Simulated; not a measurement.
# A basis-limit estimate, worked out

An elementary step of CH8AlNO, closed shell (CH₆AlN ([CH3][AlH][NH2]) + H₂O → CH₆AlNO ([CH3][Al]([NH2])[OH]) + H₂; bonds formed: H2–H5; dative contacts that become bonds: Al1–O6; bonds broken: Al1–H2, H5–O6). “Start” is the structure reached by relaxing down from the saddle towards the reactants; PBE0-D4/def2-TZVP structures. The saddle:

Al1  (-0.077, 0.028, -0.280)
H2  (1.205, 0.148, -1.511)
C3  (0.499, -1.001, 1.271)
N4  (-1.707, -0.150, -0.952)
H5  (1.148, 1.136, -1.045)
O6  (0.511, 1.814, -0.296)
H7  (1.577, -0.925, 1.441)
H8  (-0.002, -0.660, 2.183)
H9  (0.266, -2.065, 1.160)
H10  (-2.339, -0.892, -0.703)
H11  (-2.092, 0.389, -1.710)
H12  (1.011, 2.178, 0.441)
(Å)

Program: an electronic-structure code. Basis: def2-TZVPP and def2-QZVPP. Cores are frozen in the correlated methods.

Energies in eV:

| quantity | saddle | start |
| --- | --- | --- |
| Hartree–Fock, triple zeta (X = 3) | -11261.72064 | -11262.74017 |
| Hartree–Fock, quadruple zeta (X = 4) | -11262.17170 | -11263.18465 |
| MP2 correlation, X = 3 | -20.81177 | -20.37036 |
| MP2 correlation, X = 4 | -22.29870 | -21.85404 |
| CCSD(T) correlation, X = 3 | -22.52450 | -22.14534 |

Q: Work out the barrier at the basis limit: extrapolate Hartree–Fock as E(X) = E∞ + A exp(−7.88 √X) and the MP2 correlation as E(X) = E∞ + B X^−2.97 (the exponents that Neese and Valeev fitted for def2-TZVPP and QZVPP), then add CCSD(T) − MP2 in triple zeta.

A: Each step is linear, so take the differences first (saddle − start): Hartree–Fock 1.01953 (X = 3) and 1.01295 (X = 4); MP2 correlation -0.44141 and -0.44466; CCSD(T) correlation -0.37916.
Two points give E∞ = E(4) + w [E(4) − E(3)], with w = 1/(exp(7.88 (2 − √3)) − 1) = 0.1377 for Hartree–Fock and w = 1/((4/3)^2.97 − 1) = 0.7407 for the correlation.
Hartree–Fock: 1.01295 + 0.1377 × (-0.00658) = 1.0120 eV.
MP2 correlation: -0.44466 + 0.7407 × (-0.00325) = -0.4471 eV.
CCSD(T) − MP2: -0.37916 − (-0.44141) = 0.0623 eV.
Sum: 1.0120 + (-0.4471) + 0.0623 = 0.6272 eV, or 14.46 kcal/mol. Plain CCSD(T) in triple zeta gives 0.6404 eV, so the larger basis shifts the result by -0.0132 eV.

No T1 diagnostic of these runs exceeds 0.012.

The step is the kind of ligand exchange by which a precursor binds to a hydroxyl group, or is hydrolysed, in atomic layer deposition of oxides.

Labels in which every atom is bracketed show which atoms are joined, not bond orders.

For scale, one of the runs: CCSD(T)/def2-TZVPP, 247 basis functions, launched by `dft run in.yaml --threads 4 --pin off --events-out ev --progress --plain --max-ram 9574MiB`. Hardware: 4 CPU threads of an Arm Neoverse N1, shared host. Wall time 2.7 min; peak host memory 5.1 GiB.
